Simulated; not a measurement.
Al(SeMe2)Et3 (C₈H₂₁AlSe). Charge 0, multiplicity 1. Geometry PBE-D4/def2-SVP; atoms count from 1.

```xyz
31

Al    0.4827    0.3608   -0.0327
Se   -1.5776   -1.2124    0.4884
C    -0.6853   -2.9375    0.2267
C    -2.4667   -1.0916   -1.2533
H    -0.0736   -2.9060   -0.6934
H    -1.4392   -3.7449    0.1812
H    -0.0281   -3.0844    1.1040
H    -1.7178   -1.1684   -2.0630
H    -3.2311   -1.8859   -1.3371
H    -2.9499   -0.0975   -1.2875
C     1.2779   -0.4709   -1.6780
C     2.3794    0.4164   -2.2910
H     0.4954   -0.6604   -2.4500
H     1.7062   -1.4717   -1.4385
H     2.8412   -0.0205   -3.2046
H     1.9891    1.4164   -2.5792
H     3.2095    0.5969   -1.5737
C     1.4962    0.0837    1.6735
C     0.7171    0.1430    2.9981
H     2.3033    0.8550    1.6874
H     2.0472   -0.8834    1.6002
H     1.3629    0.0136    3.8952
H     0.1842    1.1098    3.1246
H    -0.0653   -0.6471    3.0606
C    -0.5462    2.0527   -0.3361
C    -1.5094    2.5146    0.7689
H    -1.0900    1.9628   -1.3060
H     0.2081    2.8529   -0.5255
H    -2.0413    3.4615    0.5257
H    -2.2982    1.7586    0.9842
H    -0.9807    2.6840    1.7308
```

Question: Estimate the Mulliken populations of the heavy atoms from the PBE0/def2-TZVP orbitals of the program.

Answer: 
| atom | charge (e) |
| --- | --- |
| Al1 | 0.37 |
| Se2 | 0.11 |
| C3 | -0.42 |
| C4 | -0.42 |
| C11 | -0.34 |
| C12 | -0.40 |
| C18 | -0.41 |
| C19 | -0.36 |
| C25 | -0.41 |
| C26 | -0.37 |
Mulliken values depend strongly on the basis.

Question: And the Mayer bond orders between heavy atoms (over 0.3)?

Answer: Al1–Se2 0.43 (2.64 Å); Al1–C11 0.96 (2.01 Å); Al1–C18 0.96 (2.00 Å); Al1–C25 0.94 (2.00 Å); Se2–C3 1.01 (1.96 Å); Se2–C4 1.01 (1.96 Å); C11–C12 1.01 (1.54 Å); C18–C19 0.98 (1.54 Å); C25–C26 0.99 (1.54 Å).
